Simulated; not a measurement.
Consider the formal exchange of groups at a Te–C bond: `[Se]=C[TeH]` + `N=CS` → `N=C(S)[TeH]` + `C=[Se]`.

Calculated with an electronic-structure code (gas phase, PBE0-D4/def2-TZVP geometries, no zero-point term in ΔE). CCSD(T)/CBS adds triple-zeta CCSD(T) − MP2 to the extrapolated MP2 energy (def2 sets, frozen cores). This one scheme is used for every species. Functionals use def2-TZVPP. def2 core potentials past Kr. For Se, Te outer-core shells are correlated without core-valence functions, which leaves a few kJ/mol of doubt a bond. Scalar relativity is left out up to krypton. Each species was taken in one conformer, which may not be the lowest.

(1) Is it downhill or uphill in electronic energy at CCSD(T)/CBS, and by how much? (Estimate.)

(2) What do these levels give: r2SCAN-D4, PBE0-D4, ωB97X-V, ωB97M-V, PBE, r2SCAN, MP2/def2-TZVPP, CCSD/def2-TZVPP, CCSD(T)/def2-TZVPP, MP2/def2-QZVPP, SCS-MP2/def2-QZVPP, HF/CBS(def2)? (An estimate is asked.)

Largest T1 diagnostic among the species: 0.015.

Results:

(1) The program gave: Uphill: ΔE = +23.5 kJ/mol.

(2) The program gave: r2SCAN-D4 36.7, PBE0-D4 32.4, ωB97X-V 24.6, ωB97M-V 24.3, PBE 38.5, r2SCAN 37.3, MP2/def2-TZVPP 27.9, CCSD/def2-TZVPP 23.1, CCSD(T)/def2-TZVPP 23.6, MP2/def2-QZVPP 27.8, SCS-MP2/def2-QZVPP 25.6, HF/CBS(def2) 25.0 kJ/mol.

From PBE to PBE0 (25 % exact exchange), in def2-TZVPP and without D4, ΔE moves by −3.8 kJ/mol. The D4 term adds −4.2 kJ/mol with B3LYP and −2.2 kJ/mol with PBE0; it sums over pairs of atoms, weighted by their polarisabilities, and B3LYP, whose exchange is more repulsive, gets the larger term.

B3LYP here is the variant with VWN-RPA as its local correlation; programs differ in this.

Wall times of runs on species here (4 to 7 atoms): PBE0-D4/def2-TZVPP single point (4 runs), 0.55 to 3.3 s each on 2 to 4 threads; wB97M-V/def2-TZVPP single point (4 runs), 2 to 13 s each on 2 to 4 threads; MP2/def2-QZVPP single point (2 runs), 18 s each on 2 threads; PBE0-D4/def2-TZVP vibrational analysis (3 runs), 11 s to 1.9 min each on 2 to 4 threads. They ran on various AMD EPYC and Arm Neoverse processors. The hosts were shared, and the program was a development build.
